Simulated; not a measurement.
Values are calculated unless marked as measured or tabulated.
Exchange energies: the exact (Fock) value of the Kohn-Sham orbitals and density-functional approximations, as 100 (|E| - |E exact|)/|E exact|, negative where the magnitude is too small. Species: La27+ [Ar] 3d10 4s2; Rn3+ [Hg] 6p3; Re+ [Xe] 4f14 5d5 6s1; Ca9+ [Ne] 3s1; Ne3+ [He] 2s2 2p3. Code: a radial shooting solver on a logarithmic mesh with Libxc functionals. Model: non-relativistic Kohn-Sham, exchange-only LDA, spin-polarised, spherical densities, point nucleus. Every spin shell is full or empty, so the densities are truly spherical. Functionals are evaluated on that one density, not self-consistently.

| functional | La27+ | Rn3+ | Re+ | Ca9+ | Ne3+ |
|---|---|---|---|---|---|
| exact (hartree) | -164.837 | -386.368 | -309.662 | -30.3088 | -10.4362 |
| LDA | -5.28 | -3.72 | -3.81 | -8.17 | -10.13 |
| PBEsol | -2.45 | -1.78 | -1.74 | -3.64 | -4.37 |
| RPBE | -0.23 | -0.26 | -0.11 | -0.10 | +0.11 |
| PW91 | -0.08 | +0.01 | +0.16 | -0.28 | -0.49 |
| PW86 | -0.20 | -0.45 | -0.25 | +0.32 | +0.43 |
| OPTX | +1.14 | +1.95 | +1.93 | +0.02 | -0.08 |
| WC | -1.01 | -0.63 | -0.53 | -1.74 | -2.33 |
| AM05 | -4.82 | -3.53 | -3.60 | -7.08 | -8.38 |
| SOGGA | -2.47 | -1.78 | -1.74 | -3.69 | -4.46 |
| TPSS | -0.33 | -0.47 | -0.31 | +0.11 | +0.25 |
| SCAN | +0.11 | +0.02 | +0.15 | +0.24 | +0.05 |
| r2SCAN | -0.18 | -0.22 | -0.09 | -0.03 | -0.12 |
| TASK | -2.29 | -1.78 | -1.80 | -2.75 | -2.59 |
| MVS | -0.08 | +0.04 | +0.14 | -0.32 | -0.33 |

Cost: 5 timed runs behind this took 0.12 to 0.42 s of wall time each (median 0.21 s), on one thread (processor not recorded).
